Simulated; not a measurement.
`C#C[SiH](O)[AlH][CH3]` + `C#COC` → `C#CO[CH2][AlH][CH3]` + `C#C[SiH2]O`  (formal exchange of groups at the Al–Si bond)

Computed with an electronic-structure code on PBE0-D4/def2-TZVP structures; ΔE is electronic, products minus reactants. CBS: MP2 limit from def2 TZ/QZ plus the TZ coupled-cluster correction, frozen cores. This one scheme is used for every species. DFT in def2-TZVPP. B3LYP here is the variant with VWN-RPA as its local correlation; programs differ in this. Each species was taken in one conformer, which may not be the lowest.

| level | ΔE (kJ/mol) |
| --- | --- |
| B2PLYP | -18.8 |
| r2SCAN | -30.3 |
| PBE0 | -15.8 |
| B3LYP | -10.8 |

(1) What does CCSD(T)/CBS give? (Estimate.)

Largest T1 diagnostic among the species: 0.013.

Answers

(1) The program gave: -24.5 kJ/mol. The listed levels differ from it by 5.7, -5.8, 8.7, 13.7 kJ/mol.

In def2-TZVPP, CCSD(T) changes the Hartree–Fock value by −19.6 kJ/mol (the triples alone add −5.2 kJ/mol) and MP2 changes it by −25.9 kJ/mol. The D4 term adds −4.7 kJ/mol with B3LYP and −2.2 kJ/mol with PBE0; it sums over pairs of atoms, weighted by their polarisabilities, and B3LYP, whose exchange is more repulsive, gets the larger term.

CCSD(T)/CBS has its own doubt, a few kJ/mol and more with outer-core shells, so smaller differences from it don't rank the levels.

Wall-clock times of runs on species here (8 to 13 atoms): PBE0-D4/def2-TZVPP single point (4 runs), 2.6 to 4.7 s each; CCSD(T)/def2-TZVPP single point (4 runs), 51 s to 17 min each. They ran on 2 to 4 threads of Arm Neoverse V1 or Arm Neoverse V2 (where recorded). Some hosts were shared, so the times are rough. The program was a development build.
